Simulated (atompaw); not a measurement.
**Pseudopotential generation for No (Z = 102): PAW (atompaw), LDA (PW92), non-relativistic.**

No, PAW, made with atompaw 4.2.0.5 (LDA (PW92), non-relativistic). Core [Rn], reference 5f14 6d0 7s2 7p0. Waves: 7s (bound): rc 3.00 bohr; 7s channel at 0.5 Ry: rc 3.00 bohr; 7p (bound, empty): rc 3.00 bohr; 7p channel at 4.15 Ry: rc 3.00 bohr; 6d (bound, empty): rc 3.00 bohr; 6d channel at 0.7 Ry: rc 3.00 bohr; 5f (bound): rc 1.30 bohr; 5f channel at -0.85 Ry: rc 1.30 bohr. Local part: troulliermartins scheme with l = 4 at 0 Ry, radius 2.20 bohr. Core correction: smooth core density matched at 2.85 bohr. Augmentation charge: besselshape compensation charge, radius 2.30 bohr; PAW radius 3.00 bohr; waves and projectors: custom polynom gramschmidtortho.

All-electron outer shells of the reference configuration (LDA (PW92), non-relativistic, ld1.x):

| shell | level (eV) | outermost node (bohr) | outermost maximum (bohr) |
| --- | --- | --- | --- |
| 6s | -40.64 | 0.75 | 1.33 |
| 6p | -23.78 | 0.79 | 1.46 |
| 5f | -15.90 | 0.35 | 0.76 |
| 7s | -3.50 | 1.79 | 3.81 |
| 6d | -2.29 | 0.88 | 2.14 |
| 7p | -1.38 | 2.08 | 5.02 |

What the tests gave:

| Property | Result |
| --- | --- |
| Cutoffs needed | 140 Ry and 230 Ry (the cutoffs (Ry, on a coarse ladder) from which the occupation-weighted sum of valence levels, in a spherical-Bessel basis at the reference potential, stays within 10 and 1 mRy of its value at 400 Ry) |
| Ghost test | ghost states, extra bound levels that the all-electron valence spectrum of the same l lacks: s at -43.8 eV, p at -29.1 eV; a true bound ghost makes a file unfit for plane-wave use (spherical-Bessel basis up to 400 Ry, 20 bohr box) |
| Lowest eigenvalue of the overlap operator | 0.37 (p channel) |
| Overlap eigenvalues printed by atompaw (projector basis) | 0.00715, 0.00928, 0.516, 1.14, 11.2, 54.5, 221, 1.52e+03 |
| Share of each valence orbital outside the PAW sphere | 7s 85 %, 7p 95 %, 6d 45 %, 5f 0 % |

Generation and tests took about 1.5 s on one core of a shared server CPU.
